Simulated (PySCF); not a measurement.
Here is a job for PySCF.
```python
from pyscf import gto, scf, dft, solvent

mol = gto.Mole()
mol.atom = '''
    N    -0.000000   -0.000000   -1.033215
    P     0.000000    0.000000    0.482167
'''
mol.basis = 'def2-svp'
mol.charge = -1
mol.spin = 1
mol.verbose = 4
mol.build()

mf = dft.UKS(mol)
mf.xc = 'pbe'
mf = mf.PCM()
mf.with_solvent.method = 'COSMO'
mf.with_solvent.eps = 78.3553
mf.kernel()
```

Question: What does this run give for the nuclear repulsion energy, HOMO energy, Mulliken (on the basis functions themselves) charges in atom order?

Answer: 
The nuclear repulsion energy is 36.6664 Eh and the HOMO energy is -1.13 eV. The Mulliken (on the basis functions themselves) charges in atom order is N1 -0.60, P2 -0.40.

These values belong to the state on which the SCF converged, which isn't shown to be the lowest.
